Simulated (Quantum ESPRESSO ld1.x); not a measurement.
Results of a calculation; reference values are marked as such.
Species: Lr III. Configuration: [Rn] 5f14 7s1. Code: ld1.x of Quantum ESPRESSO 7.5. Model: scalar-relativistic Kohn-Sham, LDA (Slater exchange, Perdew-Zunger correlation), spin-polarised, spherical densities, point nucleus, Perdew-Zunger self-interaction correction; open shells are filled with parallel spins first.

Normalised radial functions P(r) = r R(r), r in bohr:

```
   r/bohr * 7s up (the largest magnitude, 0.649, reaches the edge; | marks zero)
 0.002337                             | *
 0.003193                             | *
 0.004362                             | *
  0.00596                             | *
 0.008207                             |*
  0.01121                             *
  0.01532                            *|
  0.02093                          *  |
  0.02859                          *  |
  0.03906                          *  |
  0.05379                             *
  0.07348                             |   *
   0.1004                             |   *
   0.1371                             *
   0.1874                       *     |
    0.256                         *   |
   0.3525                             |     *
   0.4816                             |       *
   0.6579                         *   |
   0.8988               *             |
    1.228                      *      |
    1.691                             |            *
     2.31                             |                          *
    3.156                             |                         *
    4.311                             |              *
     5.89                             |    *
    8.047                             |*
```

7s up: eigenvalue -21.744 eV, 6 radial nodes at r = 0.0123, 0.0522, 0.135, 0.293, 0.608, 1.39 bohr, <r> = 2.97 bohr, 90 % of the charge inside 4.25 bohr.

Timing: the calculation behind this needed 6 s (wall time) on one thread (processor not recorded).
